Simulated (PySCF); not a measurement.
Isomers of C6H6F2, one GFN2-xTB conformer each. Single-point energies are computed at CAM-B3LYP/def2-SVPD (PySCF, gas phase, no added dispersion term), electronic only.

**Question.** Rank them by CAM-B3LYP/def2-SVPD energy, lowest first (kcal/mol).
A. `F[C@]12C=C[C@](F)(C1)C2`
B. `[CH2:1]=[CH:2]/[C:3]([F:4])=[CH:5]/[CH:6]=[CH:7]\[F:8]` with C1–C2–C3–F4 0°, C3–C5–C6–C7 180°
C. `[CH2:1]=[CH:2]/[C:3]([F:4])=[CH:5]/[CH:6]=[CH:7]/[F:8]` with C1–C2–C3–F4 0°, C3–C5–C6–C7 180°
D. `FC1=C[C@@H]2[C@H](F)[C@@H]2C1`
E. `FC1=C[C@@H]2C[C@]2(F)C1`
F. `[CH2:1]=[CH:2]/[C:3]([F:4])=[C:5](\[F:6])[CH:7]=[CH2:8]` with C1–C2–C3–F4 0°, C3–C5–C7–C8 180°
G. `[F:1]/[CH:2]=[C:3]1[CH:4]=[C:5]\1[CH2:6][CH2:7][F:8]` with C4–C5–C6–C7 0°, C5–C6–C7–F8 -68°

**Answer.** E (0.0), D (1.6), B (4.6), C (5.6), F (8.2), A (16.6), G (46.0).

Neighbours under 2.5 kcal/mol apart (FC1=C[C@@H]2C[C@]2(F)C1 and FC1=C[C@@H]2[C@H](F)[C@@H]2C1; C=C/C(F)=C/C=C\F and C=C/C(F)=C/C=C/F) can change places with a better method, another conformer or zero-point energy. C=C/C(F)=C/C=C\F and C=C/C(F)=C/C=C/F are stereoisomers, 1.0 kcal/mol apart in the conformers taken. GFN2-xTB itself gives, in the same order: 0.0, 1.1, 24.9, 24.5, 27.5, 15.6, 53.9. Both levels put the same isomer lowest; measured from each level's own lowest isomer, the values differ by up to 20.3 kcal/mol (C=C/C(F)=C/C=C\F: 24.9 against 4.6).

**Question.** Which frontier levels, dipoles and rotational constants go with these structures?

**Answer.** 
| SMILES | HOMO (eV, CAM-B3LYP/def2-SVPD) | LUMO (eV) | dipole (D) | A, B, C (MHz) |
| --- | --- | --- | --- | --- |
| FC1=C[C@@H]2C[C@]2(F)C1 | -8.36 | 1.10 | 1.31 | 4287, 1606, 1345 |
| FC1=C[C@@H]2[C@H](F)[C@@H]2C1 | -8.19 | 1.24 | 2.88 | 3784, 1687, 1647 |
| C=C/C(F)=C/C=C\F | -7.58 | -0.66 | 0.37 | 6102, 878.9, 768.2 |
| C=C/C(F)=C/C=C/F | -7.56 | -0.60 | 2.51 | 8545, 762.0, 699.6 |
| C=C/C(F)=C(\F)C=C | -7.68 | -0.82 | 0.00 | 4577, 1268, 992.7 |
| F[C@]12C=C[C@](F)(C1)C2 | -8.80 | 0.67 | 0.79 | 4264, 1835, 1596 |
| F/C=C1C=C\1CCF | -7.26 | 0.60 | 4.11 | 7416, 779.5, 737.8 |

Time and hardware: 7 timed runs behind this (TDDFT CAM-B3LYP/def2-SVPD; inputs of 14 atoms) took 42 to 86 s of wall time each (median 45 s), on one thread of various Arm Neoverse processors. The hosts were shared with other jobs.
